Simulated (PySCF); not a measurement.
## Heavy-atom effects in [W(OH)(CO)5]-, [C$_{5}$HO$_{6}$W]-

Bonds: W1-O2 2.133 Å, W1-C4 1.996 Å, W1-C6 2.063 Å, W1-C8 2.054 Å, W1-C10 2.056 Å, W1-C12 2.062 Å, C4-O5 1.168 Å, C6-O7 1.153 Å, C8-O9 1.155 Å, C10-O11 1.155 Å, C12-O13 1.153 Å. O2 carries H3.

Total charge -1.

Method: GIAO shieldings at PBE0/pcSseg-1 (x2c-TZVPall-2c with s functions decontracted on W), no solvent, Gaussian nuclear model, structure from PBE0-D3(BJ)/def2-SVP; PySCF integrals, density fitting.

Equivalent atoms are averaged.

Isotropic shieldings, spin-free X2C:
```
        atoms  σ (ppm)
           W1     4235
           O2    424.1
           O5    -44.0
O7/O9/O11/O13    -55.0
           C4    -29.9
C6/C8/C10/C12    -28.9
           H3    35.64
```

(1) What does spin–orbit coupling add to each value?

(2) How much does spin–orbit coupling lower the total energy, and what happens to the HOMO–LUMO gap?

## Answers

(1) 
```tsv
atoms	place against the nearest atom past Zn	spin change	σ, full (ppm)
W1	itself	+3524	7759
O2	bonded	+14.5	438.6
O5	2 bonds away	-3.1	-47.1
O7/O9/O11/O13	2 bonds away	-2.3	-57.3
C4	bonded	+9.4	-20.5
C6/C8/C10/C12	bonded	+3.9	-25.0
H3	2 bonds away	+0.01	35.65
```

Spin change: spin–orbit X2C less spin-free X2C; at a heavy nucleus it also holds the spin-dependent field terms, which shield all compounds of the element alike (a few ppm at F already). Among H and C the largest spin change is at C4 (bonded): shielded by 9.4 ppm, so its chemical shift falls against a spin-free estimate.

(2) With screened-nuclear spin–orbit coupling the energy falls by 323.3 eV, nearly all of it in the cores of the heavy atoms; the gap goes from 3.52 to 3.51 eV.

Time and hardware: of two timed runs behind this (inputs of 13 atoms), the shorter needed 5.3 min of wall time and the longer 22 min, on one thread of Arm Neoverse V1. The hosts were shared with other jobs.
